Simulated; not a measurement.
Initial-state core-level shifts of neutral lawrencium when its valence configuration changes from [Rn] 5f14 7s2 7p1. Method: scalar-relativistic Kohn-Sham, PBE, spin-unpolarised, spherical densities, point nucleus; computed with a radial shooting solver on a logarithmic mesh with Libxc functionals. Shifts are changes of the shell-averaged eigenvalues in eV (positive: less bound).

valence                    2p       3s       4f       5p
5f13 6d1 7s2 7p1       -6.536   -6.918   -6.884   -6.569
5f14 6d2 7p1           +1.338   +1.313   +1.312   +1.343
5f11 6d1 7s2 7p3      -26.936  -28.202  -27.975  -26.672
5f13.5 6d0.5 7s2 7p1   -3.266   -3.448   -3.434   -3.291
5f14 7s1.5 7p1.5       -0.958   -0.954   -0.954   -0.957
5f14 6d0.5 7s2 7p0.5   +1.377   +1.366   +1.367   +1.377
5f14 6d1 7s1 7p1       +0.783   +0.769   +0.768   +0.784
5f13 7s2 7p2           -9.683  -10.035   -9.995   -9.692
5f14 7s1 7p2           -1.874   -1.866   -1.868   -1.872

Run times: 10 timed runs behind this needed 0.16 to 0.19 s of wall time each (median 0.17 s), on one thread (processor not recorded).
